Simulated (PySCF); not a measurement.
`O=C1C=CC=CC(F)=C1`. Method used: PBE0/def2-SV(P) geometry optimisation, gas phase (PySCF 2.14.0).

```
atom  x, y, z in Å
O1    -1.5814    2.4034   -0.0205
C2    -0.9728    1.3431   -0.0101
C3    -1.7208    0.0873   -0.2004
C4    -1.3089   -1.2071   -0.2383
C5     0.0110   -1.7537   -0.1015
C6     1.1807   -1.0922    0.1049
C7     1.3671    0.3214    0.2355
F8     2.6471    0.6492    0.4341
C9     0.4788    1.3454    0.1904
H10   -2.7915    0.2822   -0.3303
H11   -2.0963   -1.9531   -0.3980
H12    0.0780   -2.8445   -0.1734
H13    2.1045   -1.6735    0.1860
H14    0.8954    2.3493    0.3216
```

(1) What is the repulsion energy of the bare nuclei, Σ ZA·ZB/RAB?

(2) Which two atoms are farthest apart?

(3) Work out the bond lengths C2–C9, C3–C4, C5–C6, C5–H12 in pm.

(4) How far are the heavy atoms from their best plane (unweighted least squares)?

(5) Where is the centre of mass (commonest isotopes), and what is the radius of gyration?

(6) Give the dihedral angles H12–C5–C6–H13, H12–C5–C6–C7, C6–C7–C9–C2, C4–C5–C6–C7, H11–C4–C5–C6.

(7) What are the angles O1–C2–C3, O1–C2–C9, C3–C2–C9, C2–C3–H10, C4–C5–H12, C6–C5–H12, C7–C9–H14?

(8) Write the matrix of distances between heavy atoms (Å, lower triangle).

## Answers

(1) 400.54 Eh over 91 pairs, with full nuclear charges and distances in bohr; the largest single term is 21.39 Eh (C7 with F8).

(2) O1···H12, F8···H10 and O1···H13, 5.506 Å down to 5.500 Å.

(3) For C2–C9 the difference vector is (1.4516, 0.0023, 0.2005) Å, of length 1.4654 Å. C2–C9 146.5; C3–C4 135.9; C5–C6 136.0; C5–H12 109.5 pm.

(4) 0.002 Å rms; none is more than 0.004 Å off.

(5) Mass 124.032 u; centre at (0.093, 0.286, 0.059) Å; Rg = √(Σ m r²/M) = 2.066 Å. As Ia + Ib + Ic = 2 Σ m r², the three principal moments sum to 1058.4 u·Å².

(6) H12–C5–C6–H13 0° (synperiplanar); H12–C5–C6–C7 180° (antiperiplanar); C6–C7–C9–C2 0° (synperiplanar); C4–C5–C6–C7 0° (synperiplanar); H11–C4–C5–C6 180° (antiperiplanar). Dihedral signs follow IUPAC: positive where, seen along the central bond, the front bond turns clockwise onto the rear one.

(7) From the scalar product of the two bond vectors; for O1–C2–C3 it is -0.8743 Å² over 1.2226 × 1.4740 Å², cos θ = -0.4852. O1–C2–C3 119.0°; O1–C2–C9 119.5°; C3–C2–C9 121.4°; C2–C3–H10 111.1°; C4–C5–H12 115.4°; C6–C5–H12 116.2°; C7–C9–H14 116.0°.

(8) 
```
O1    0.000
C2    1.223  0.000
C3    2.327  1.474  0.000
C4    3.627  2.582  1.359  0.000
C5    4.452  3.251  2.529  1.435  0.000
C6    4.457  3.253  3.147  2.516  1.360  0.000
C7    3.619  2.565  3.127  3.118  2.502  1.432  0.000
F8    4.600  3.712  4.449  4.421  3.607  2.300  1.336  0.000
C9    2.326  1.465  2.564  3.146  3.148  2.538  1.356  2.290  0.000
```

No frequency check.

Time and hardware: the PBE0/def2-SV(P) geometry optimisation behind this (14 atoms in its input) took 34 s (wall time) on one thread of Arm Neoverse V1, with a peak memory of 0.62 GiB. The host was shared with other jobs.
